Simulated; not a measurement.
Geometry (Å), basis cc-pV(Q+d)Z:
```xyz
6

C     -1.40547     0.30100     0.07375
S      0.21935    -0.50423    -0.16616
O      1.26867     0.60803     0.23096
H     -1.53049     0.62032     1.11721
H     -2.19874    -0.41232    -0.18333
H     -1.49690     1.18944    -0.56555
```

Output of a run of the program:

```
WARN dft: RAYON_NUM_THREADS=1 ignored (pool sized by the plan → 1); use --threads N
Functional definition: HF
integrals: 0.24 GiB planned
334 factors; integrals over basis functions are off by at most 4.0e0 eV
mean field: 0.57 GiB planned
mean field evaluation 1: about -13931.3297 eV, gradient 2.8e1 eV
mean field evaluation 2: about -13932.7116 eV, gradient 1.6e1 eV
mean field evaluation 4: about -13933.2352 eV, gradient 1.1e0 eV
mean field evaluation 8: about -13933.2407 eV, gradient 2.1e-6 eV
mean field -13933.24072774 eV, -512.0371524548 hartree, gradient 2.1e-6 eV, S^2 0.000000; 0 other end points of the search recorded, 0 dependent functions left out
7 core orbitals not correlated
587 factors; their error is unknown
reference -13933.24072774 eV, -512.0371524548 hartree; 10, 10 occupied and 247, 247 virtual orbitals, 587 factors
second order -17.93403783 eV of doubles, -0.00000000 eV of singles
Total energy: -13951.17476557 eV, -512.6962161890 hartree
```

### Question
Write an input that produces this run.

### Answer
This is not unique; one that fits is 
```yaml
crystal:
  periodic: [false, false, false]
  atoms:
    - {symbol: C, position_ang: [-1.40547486, 0.30099854, 0.07374885]}
    - {symbol: S, position_ang: [0.21935365, -0.50422896, -0.16615706]}
    - {symbol: O, position_ang: [1.26866513, 0.60802811, 0.23096221]}
    - {symbol: H, position_ang: [-1.53048985, 0.62032050, 1.11720610]}
    - {symbol: H, position_ang: [-2.19873660, -0.41231802, -0.18333439]}
    - {symbol: H, position_ang: [-1.49690385, 1.18944476, -0.56554948]}
basis:
  gaussian:
    orbitals: cc-pV_Q+d_Z.json
    fitting: {mean_field: def2-universal-jkfit, correlation: cc-pVQZ-RIFIT.json}
total_charge: -1
magnetization: {spin_polarized: false}
correlation: {method: mp2, electrons: outside_noble_gas}
``` A basis named .json is the Basis Set Exchange file of that set.

Keys are those of the program.
